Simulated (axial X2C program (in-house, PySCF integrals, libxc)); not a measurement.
# Spin–orbit effects down a group: molecules with H (ions), PBE0

Calculated with an axial X2C code built on PySCF integrals, spin-free (one-electron X2C) or two-component (2c: spin–orbit coupling with atomic mean-field Coulomb and Gaunt terms, which also bring small scalar terms), in Dyall basis sets with cores contracted in-house; open shells are unrestricted.

Basis sets: H dyall-v3z, Hf dyall-cv3z, Rf dyall-cv3z, Ti dyall-cv3z, Zr dyall-cv3z.

```csv
molecule,spin-free state,Re (Å),ωe (cm⁻¹),De (eV),2c state,Re 2c (Å),ωe 2c (cm⁻¹),De 2c (eV)
TiH⁺,"M_S = 1, Λ = 3",1.695,1765.3,2.28,Ω = 2,1.695,1764.9,n/a
ZrH⁺,"M_S = 1, Λ = 2",1.802,1764.9,2.53,Ω = 1,1.802,1763.8,n/a
HfH⁺,"M_S = 1, Λ = 2",1.778,1867.8,2.75,Ω = 1,1.777,1865.2,n/a
RfH⁺,"M_S = 0, Λ = 0",1.802,1883.3,2.65,Ω = 0,1.790,1900.4,2.39
```

Fragments in 2c: Ti+ + H, Zr+ + H, Hf+ + H, Rf+ + H. Each entry is the lowest single determinant of a limited PBE0 search at one distance. De goes to single-determinant-based atoms at the same level (for ions the charge split of lowest energy) and is withheld (n/a) where an atom does not fit its ground term or J level. Main or longest-lived isotopes. One determinant is a doubtful description, or other states lie close, for TiH⁺, ZrH⁺, HfH⁺; these need not be ground states, and all values refer to the states named. With several unpaired electrons the Ω given is that of one determinant, not necessarily of the lowest component. The functionals have no current term, which raises determinants with orbital currents.

Run times: 8 timed runs behind this (inputs of 2 atoms) took 4.2 to 15 s of wall time each (median 6.3 s), on one thread of various Arm Neoverse and Intel Xeon processors. The hosts were shared with other jobs.
